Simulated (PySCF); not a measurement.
## Db⁹²⁺: ionisation energy

Db⁹²⁺ [Ne] 3s2 3p1 (2P) → Db⁹³⁺ [Ne] 3s2 (1S), as a difference of total energies. Calculation: PySCF 2.14, in an even-tempered Gaussian basis (16 s from 37 bohr⁻², ratio 2.5; 13 p from 48 bohr⁻², ratio 2.5; 4 d from 180 bohr⁻², ratio 2.7; 4 f from 270 bohr⁻², ratio 2.7); scalar relativity by spin-free X2C-1e. Correlated levels: outer shells: 1s2 frozen; virtual orbitals above 40 to 60 times the deepest correlated orbital energy dropped. The calculations carry no spin-orbit coupling.

| method | ionisation energy (eV) |
| --- | --- |
| UHF | 14876.1 |
| MP2 (outer shells) | 14877.1 |
| SCS-MP2 (outer shells) | 14877.0 |
| CCSD (outer shells) | 14877.1 |
| CCSD(T) (outer shells) | 14877.1 |

A first-order spin-orbit estimate (lowest level to lowest level, LS coupling) adds 1180.9 eV.

Breit and QED terms and the two-electron picture change are absent.

First order in ζ underestimates the shift of j = l − 1/2 levels at high Z.

For comparison: 16400 ± 400 eV (theoretical estimate listed by NIST; NIST Atomic Spectra Database, ionization energies).
